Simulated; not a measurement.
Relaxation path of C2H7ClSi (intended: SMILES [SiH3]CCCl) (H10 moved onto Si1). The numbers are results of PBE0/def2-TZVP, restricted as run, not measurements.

```xyz
11

Si    -1.2751     0.1640     0.1665
C      0.4401    -0.3915    -0.3574
C      1.5402     0.3347     0.4154
Cl     1.6670     2.0442    -0.0834
H     -2.2835    -0.6040    -0.5784
H     -1.4475    -0.0711     1.6077
H     -1.4444     1.5959    -0.1216
H      0.5643    -0.2217    -1.4478
H      0.5189    -1.4818    -0.1626
H     -0.7941    -1.2122     0.3549
H      2.5140    -0.1564     0.2066
```
Charge 0, spin multiplicity 1.

Energy above the end point at the optimiser's evaluations (trial steps that it rejected included):

```
evaluation | kcal/mol
        1 | ############################## 116.55
        3 | ################# 65.19
        5 | ####### 25.62
        6 | ### 13.42
        8 | # 2.01
       10 |  0.71
       12 |  0.36
       14 |  0.32
       15 |  0.31
       17 |  0.30
       19 |  0.29
       21 |  0.28
       23 |  0.26
       24 |  0.27
       26 |  0.26
       28 |  0.24
       30 |  0.23
       31 |  0.22
       33 |  0.21
       35 |  0.18
       37 |  0.16
       39 |  0.11
       40 |  0.08
       42 |  0.03
       44 |  0.01
       46 |  0.00
       48 |  0.00
       49 |  0.00
       51 |  0.00
       53 |  0.00
```

Distances along the way (Å):

```csv
evaluation,H7–H8,Si1–C2,C3–H10,Si1–H10
1,3.02,1.88,2.80,1.47
11,3.34,4.17,4.04,1.48
21,3.44,4.43,4.28,1.49
32,3.28,4.36,4.34,1.49
42,3.17,3.92,4.16,1.49
53,3.37,3.90,4.07,1.49
```

Outcome: it ends as separated C2H3Cl + H4Si (closest contact H7···H8 3.4 Å), SMILES C=CCl.[SiH4]; minimum of the loosely bound pieces (C1). Distances between the pieces and their soft modes are only loosely converged. Another start of this set ends 41.3 kcal/mol lower at this level (C[SiH2]CCl; C1).
